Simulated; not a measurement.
`C=C(F)C(F)(F)F` + H₂ → `C=C(F)C(F)F` + H–F  (hydrogenolysis of a C–F bond)

Gas-phase electronic energies from the program, PBE0-D4/def2-TZVP geometries. CCSD(T)/CBS is the MP2 limit (def2-TZVPP, def2-QZVPP) plus CCSD(T) − MP2 in def2-TZVPP, frozen cores. This one scheme is used for every species. Functionals use def2-TZVPP. HSE06 is defined as in plane-wave codes. One conformer a species, not always the lowest.

CCSD(T)/CBS gives -0.59 eV.

Q: Another level gave -0.47 eV. Which?
A. B97M-V/def2-TZVPP
B. HSE06/def2-TZVPP
C. PBE/def2-TZVPP
D. SCS-MP2/def2-TZVPP

A: C. PBE -0.47, B97M-V -0.39, HSE06 -0.51, SCS-MP2/def2-TZVPP -0.57 eV.

Q: What do rigid-rotor, harmonic-oscillator terms from PBE0-D4/def2-TZVP frequencies (298.15 K, 1 bar) make of the CCSD(T)/CBS value? (Estimate.)

A: the program gave: ΔZPE = +0.21 eV, ΔH = -0.40 eV, ΔS = 29 J/(mol·K), ΔG = -0.49 eV.

Largest T1 diagnostic among the species: 0.012.

At CCSD(T), def2-SVP lies +0.31 eV from the extrapolated value and def2-TZVPP +0.06 eV. Leaving LDA and LC-ωPBE aside and taking each functional with its dispersion term where it has one, the values, not all of them listed here, spread over 0.17 eV, from B2PLYP to r2SCAN-D4. LDA lies +0.13 eV from PBE without D4.

CCSD(T)/CBS has its own doubt, a few kJ/mol and more with outer-core shells, so smaller differences from it don't rank the levels.

Wall-clock times of runs on species here (2 to 9 atoms): CCSD(T)/def2-QZVPP single point (2 runs), 0.15 to 0.75 s each on 2 threads; CCSD(T)/def2-TZVPP single point (4 runs), 0.1 s to 3.3 min each on 2 to 4 threads. The processor was Arm Neoverse V1 (where recorded). Some hosts were shared, so the times are rough. The program was a development build.
